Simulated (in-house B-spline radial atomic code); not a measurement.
Successive ionisation energies of darmstadtium; each step leads to the configuration of the next row (after the last: [Rn] 5f11). Dirac energy differences include first-order Breit, QED and recoil terms. NIST's values go from ground level to ground level; the uncertainty of those that are theory runs from under 0.1 % in few-electron ions to several per cent in heavy many-electron ones. Computed with a B-spline radial code for spherical atoms: Dirac-Hartree-Fock, average of the configuration, finite nuclei.

For ions that NIST doesn't list, the configuration is carried over from the isoelectronic series.

| ion | configuration | ionisation energy (eV) | tabulated value (eV) | tabulated kind | computed minus tabulated (eV) | highest orbital | largest mean radius (bohr) |
| --- | --- | --- | --- | --- | --- | --- | --- |
| Ds | [Rn] 5f14 6d9 7s1 | - | - | - | - | 6d5/2 | 2.7152 |
| Ds+ | [Rn] 5f14 6d7 7s2 | 20.29 | - | - | - | 7s1/2 | 2.499 |
| Ds2+ | [Rn] 5f14 6d6 7s2 | 31.72 | - | - | - | 7s1/2 | 2.368 |
| Ds3+ | [Rn] 5f14 6d5 7s2 | 39.29 | - | - | - | 7s1/2 | 2.2639 |
| Ds4+ | [Rn] 5f14 6d5 7s1 | 49.69 | - | - | - | 7s1/2 | 2.1973 |
| Ds5+ | [Rn] 5f14 6d5 | ? | ? | tabulated theory | ? | ? | ? |
| Ds6+ | [Rn] 5f14 6d4 | 80.35 | - | - | - | 6d5/2 | 1.5854 |
| Ds7+ | [Rn] 5f14 6d3 | ? | - | - | - | ? | ? |
| Ds8+ | [Rn] 5f14 6d2 | 109.85 | 112.9 | tabulated theory | -3.05 | 6d5/2 | 1.5105 |
| Ds9+ | [Rn] 5f14 6d1 | 125.32 | 128 | tabulated theory | -2.68 | 6d5/2 | 1.4783 |
| Ds10+ | [Rn] 5f14 | ? | ? | tabulated theory | ? | ? | ? |
| Ds11+ | [Rn] 5f13 | 240.12 | 231 | tabulated theory | 9.12 | 6p3/2 | 1.1737 |
| Ds12+ | [Rn] 5f12 | 267.69 | 266 | tabulated theory | 1.69 | 6p3/2 | 1.1518 |

**Question.** Fill in the row of Ds5+.

**Answer.** ionisation energy (eV): 66.37; tabulated value (eV): 65; computed minus tabulated (eV): 1.37; highest orbital: 6d5/2; largest mean radius (bohr): 1.6301.

**Question.** Fill in the row of Ds7+.

**Answer.** ionisation energy (eV): 94.85; highest orbital: 6d5/2; largest mean radius (bohr): 1.5459.

**Question.** Fill in the row of Ds10+.

**Answer.** ionisation energy (eV): 213.26; tabulated value (eV): 216; computed minus tabulated (eV): -2.74; highest orbital: 6p3/2; largest mean radius (bohr): 1.1972.

**Question.** Where is the largest jump?

**Answer.** From Ds9+ to Ds10+, by a factor of 1.70 (125.32 to 213.26 eV); the highest orbital goes from 6d5/2 to 6p3/2.

Where a p, d or f electron is removed, the computed value is a mean over both j, so it misses the tabulated one by a part of the spin-orbit splitting; averaging over terms and missing correlation add to the gap, relatively most at low charge.

Cost: 14 timed runs behind this needed 1.3 to 3.5 s of wall time each (median 1.9 s), on one thread (processor not recorded).
